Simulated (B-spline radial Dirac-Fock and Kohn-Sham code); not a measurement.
**Elastic and transport cross sections of oganesson for electrons**

Calculated with a B-spline atomic structure program, using relativistic (Dirac) partial waves in the static field of the Dirac-Fock atom with Furness-McCarthy exchange, without polarisation or absorption potentials. σ_tr1 and σ_tr2 weight the cross section with 1 − P₁ and 1 − P₂ of cos θ; "backward" is the share scattered beyond 90°.

```
energy (eV)  σ (a₀²)  σ_tr1 (a₀²)  σ_tr2 (a₀²)  σ/σ_tr1  backward (%)
       5000     6.69        0.626        0.761     10.7           3.8
       7550     5.45        0.372        0.505     14.7           2.5
       8400     5.16        0.324        0.452     15.9           2.2
       9360        ?            ?            ?        ?             ?
      10000     4.72        0.257        0.374     18.4           1.7
      13400     4.05        0.173        0.268     23.4           1.2
      15000     3.81        0.148        0.235     25.7           1.1
      20000     3.26       0.0994        0.165     32.8          0.77
      22800     3.03       0.0827        0.140     36.7          0.68
      30000     2.60       0.0561       0.0983     46.4          0.52
      35600     2.36       0.0440       0.0785     53.7          0.45
```

Task: Fill in the row for 9.36 keV.

Result: σ = 4.88 a₀², σ_tr1 = 0.281 a₀², σ_tr2 = 0.402 a₀², σ/σ_tr1 = 17.4, backward 1.9 %. The ratio σ/σ_tr1 is roughly the number of elastic collisions that randomise the direction.
